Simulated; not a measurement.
Gas-phase electronic energies from the program, PBE0-D4/def2-TZVP geometries. CBS: MP2 limit from def2 TZ/QZ plus the TZ coupled-cluster correction, frozen cores. DFT in def2-TZVPP. B3LYP here is the variant with VWN-RPA as its local correlation; programs differ in this. Elements past krypton have def2 core potentials. For In outer-core shells are correlated without core-valence functions, which leaves a few kJ/mol of doubt a bond.

`[SiH3]C1O[SiH2]O1` + `[Cl][InH][Cl]` → `[SiH3][In]([Cl])[Cl]` + `C1O[SiH2]O1`  (formal exchange of groups at the Si–C bond)

`[SiH3]C1O[SiH2]O1`:

```xyz
11

Si   -1.202   -0.927    0.922
C     0.186   -0.589   -0.341
O     1.333    0.025    0.286
Si    1.097    1.341   -0.707
O    -0.189    0.448   -1.274
H    -0.729   -1.921    1.918
H    -2.393   -1.459    0.212
H    -1.527    0.360    1.587
H     0.505   -1.481   -0.894
H     2.178    1.599   -1.691
H     0.741    2.604   -0.017
```

`[Cl][InH][Cl]`:

```xyz
4

Cl    1.872   -0.346    1.092
In   -0.129    0.174    0.057
Cl   -0.635   -1.317   -1.637
H    -1.107    1.489    0.487
```

`[SiH3][In]([Cl])[Cl]`:

Z-matrix (Å, degrees):
```
Si
In 1 2.553
H 1 1.484 2 107.9
H 1 1.483 2 109.3 3 -120.1
H 1 1.484 2 108.4 3 119.2
Cl 2 2.327 1 124.2 3 -70.6
Cl 2 2.326 1 125.3 3 109.0
```

`C1O[SiH2]O1`:

```xyz
8

C     0.333    0.301   -0.997
O     0.140   -1.011   -0.462
Si   -0.323   -0.292    0.966
O    -0.027    1.114    0.123
H     1.378    0.461   -1.278
H    -0.336    0.482   -1.844
H    -1.734   -0.513    1.366
H     0.567   -0.541    2.126
```

| level | ΔE (kcal/mol) |
| --- | --- |
| ωB97X-V | -15.5 |
| B2PLYP | -17.0 |
| PBE | -18.1 |
| PBE0 | -18.3 |
| B3LYP | -17.5 |
| CCSD/def2-TZVPP | -16.5 |
| MP2/def2-QZVPP | -17.2 |
| MP2/CBS(def2) | -17.4 |

Q: What does CCSD(T)/CBS give? (An estimate is asked.)

A: Computed: -16.6 kcal/mol. The listed levels differ from it by 1.1, -0.4, -1.5, -1.7, -0.9, 0.1, -0.6, -0.8 kcal/mol.

Largest T1 diagnostic among the species: 0.013.

The D4 term adds +1.2 kcal/mol with B3LYP and +0.6 kcal/mol with PBE0; it sums over pairs of atoms, weighted by their polarisabilities, and B3LYP, whose exchange is more repulsive, gets the larger term.

CCSD(T)/CBS has its own doubt, a few kJ/mol and more with outer-core shells, so smaller differences from it don't rank the levels.

Wall-clock times of runs on species here (4 to 11 atoms): PBE0-D4/def2-TZVPP single point (4 runs), 1.6 to 3.2 s each; wB97X-V/def2-TZVPP single point (4 runs), 4 to 8 s each; MP2/def2-QZVPP single point (4 runs), 6 to 19 s each; PBE0-D4/def2-TZVP relaxation (4 runs), 9 to 24 s each; PBE0-D4/def2-TZVP vibrational analysis (3 runs), 38 s to 1.7 min each; CCSD(T)/def2-TZVPP single point (4 runs), 15 s to 2.1 min each. They ran on 2 to 4 threads of Arm Neoverse V1 or Arm Neoverse V2 (where recorded). Some hosts were shared, so the times are rough. The program was a development build.
